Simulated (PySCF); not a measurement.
## Spin-rotation constants: [Ni(CO)4]2+, [C₄NiO₄]2+, charge +2

Geometry:
| atom | x (Å) | y (Å) | z (Å) |
| --- | --- | --- | --- |
| Ni1 | 0.000 | -0.001 | -0.001 |
| C2 | 1.832 | -0.002 | -0.038 |
| O3 | 2.938 | 0.001 | -0.064 |
| C4 | 0.001 | 1.833 | 0.014 |
| O5 | 0.003 | 2.938 | 0.030 |
| C6 | -1.833 | 0.000 | 0.028 |
| O7 | -2.939 | 0.003 | 0.042 |
| C8 | 0.000 | -1.833 | -0.005 |
| O9 | -0.004 | -2.939 | -0.006 |

Total charge +2.

The calculation used PySCF, GIAO B97-D/def2-SVP (def2-TZVP on Ni) magnetisability, rotational g tensor and spin-rotation constants, non-relativistic, gas phase. Geometry: GFN2-xTB.

For an ion the centre-of-mass motion in the field is neglected.

(1) Give the nuclear spin-rotation constants along the inertial axes (H = +C I·J) beside the isotropic shieldings.

Results:

(1) Rotational constants 1.4166, 1.4151, 0.7080 GHz. A star marks the isotopologue with that one atom substituted, in its own axes.
| atom | isotope | Caa (kHz) | Cbb (kHz) | Ccc (kHz) | mean (kHz) | σ (ppm) |
| --- | --- | --- | --- | --- | --- | --- |
| Ni1 | 61Ni* | -2.339 | -2.336 | -2.163 | -2.279 | -1614.5 |
| C2 | 13C* | 0.008 | 0.672 | 0.343 | 0.341 | 40.5 |
| O3 | 17O* | -0.050 | -0.730 | -0.405 | -0.395 | -74.5 |

Where two moments of inertia are equal or nearly so, the constants along those axes are given as their average.
For the geometry as given, no vibrational averaging.

The PySCF run behind this (9 atoms in its input) took 51 s of wall time on one thread of Arm Neoverse V2, with a peak memory of 0.99 GiB. The host was shared with other jobs, which can slow a run.
